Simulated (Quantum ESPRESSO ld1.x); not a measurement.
Question: All-electron atom: Ac in [Rn] 6d1 7s2 (the NIST ground configuration). Method: non-relativistic Kohn-Sham, revPBE, spin-unpolarised, spherical densities, point nucleus; relativity is left out, which matters for an element this heavy; computed with ld1.x of Quantum ESPRESSO 7.5. Some entries of the table are withheld. Estimate them.

orbital,occ.,eigenvalue (hartree),r(max) (bohr)
1s,2,-3445.31,0.011
2s,2,-592.916,0.061
2p,6,-572.879,0.047
3s,2,-147.386,0.165
3p,6,-137.672,0.155
3d,10,-119.541,0.121
4s,2,-36.2102,0.362
4p,6,-31.7915,0.359
4d,10,(1),0.348
4f,14,-12.2669,0.299
5s,2,-7.72242,0.755
5p,6,-6.06966,0.786
5d,10,-3.22149,0.852
6s,2,-1.19106,1.64
6p,6,-0.74105,1.82
6d,1,-0.13287,(2)
7s,2,-0.12062,4.29

Answer: 
(1) 4d eigenvalue (hartree): -23.5787
(2) 6d r(max) (bohr): 2.43

The run behind this took 1.4 s of wall time on one thread (processor not recorded).
